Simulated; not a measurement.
Compare A (`C[SiH2][AlH][SnH3]`) with its isomer B (`[CH3][AlH][SnH2][SiH3]`).

Computed with an electronic-structure code on PBE0-D4/def2-TZVP structures; ΔE is electronic, products minus reactants. CCSD(T)/CBS is the MP2 limit (def2-TZVPP, def2-QZVPP) plus CCSD(T) − MP2 in def2-TZVPP, frozen cores. Functionals use def2-TZVPP. Elements past krypton have def2 core potentials. For Sn outer-core shells are correlated without core-valence functions, which leaves a few kJ/mol of doubt a bond. One conformer a species, not always the lowest.

A:

Z-matrix (Å, degrees):
```
C
Si 1 1.882
H 1 1.092 2 110.8
H 1 1.092 2 111.0 3 120.2
H 1 1.092 2 110.7 3 -119.5
Al 2 2.458 1 113.0 3 61.6
H 2 1.495 1 109.7 3 -61.6
H 2 1.496 1 109.4 3 -177.5
Sn 6 2.665 2 119.8 1 6.4
H 6 1.592 2 121.6 1 -173.4
H 9 1.715 6 111.2 2 -93.4
H 9 1.712 6 114.5 2 146.4
H 9 1.714 6 112.5 2 24.8
```

B:

Z-matrix (Å, degrees):
```
C
Al 1 1.951
H 1 1.096 2 110.3
H 1 1.092 2 113.7 3 121.6
H 1 1.096 2 110.2 3 -117.0
Sn 2 2.663 1 120.9 3 -122.5
H 2 1.592 1 119.5 3 57.6
Si 6 2.567 2 113.0 1 -0.5
H 6 1.716 2 111.8 1 120.7
H 6 1.716 2 111.9 1 -121.7
H 8 1.488 6 112.4 2 -179.9
H 8 1.489 6 109.9 2 59.4
H 8 1.489 6 110.1 2 -59.2
```

Question: Which is lower in electronic energy at CCSD(T)/CBS, and by how much? (Best estimate.)

Answer: Computed: B, by 8.3 kcal/mol.

Question: Give E(B) − E(A) in kcal/mol with r2SCAN-D4, PBE0-D4, HF/def2-TZVPP, CCSD(T)/def2-TZVPP, ωB97M-V, PBE-D4, MP2/def2-TZVPP. (An estimate is asked.)

Answer: The calculation gave: r2SCAN-D4 -7.4, PBE0-D4 -6.6, HF/def2-TZVPP -7.1, CCSD(T)/def2-TZVPP -7.1, ωB97M-V -8.4, PBE-D4 -6.4, MP2/def2-TZVPP -9.1. None reverses the order clearly.

Largest T1 diagnostic: 0.013.

Wall times of runs on species here (13 atoms): PBE-D4/def2-TZVPP single point (2 runs), 3.4 to 3.6 s each; PBE0-D4/def2-TZVPP single point (2 runs), 4.4 to 4.6 s each; r2SCAN-D4/def2-TZVPP single point (2 runs), 6.5 to 7 s each; MP2/def2-QZVPP single point (2 runs), 32 to 43 s each; PBE0-D4/def2-TZVP relaxation (2 runs), 47 s to 1.8 min each; CCSD(T)/def2-TZVPP single point (2 runs), 5.2 to 5.9 min each. They ran on 4 threads of Arm Neoverse V1. The hosts were shared with other jobs. The program was a development build.
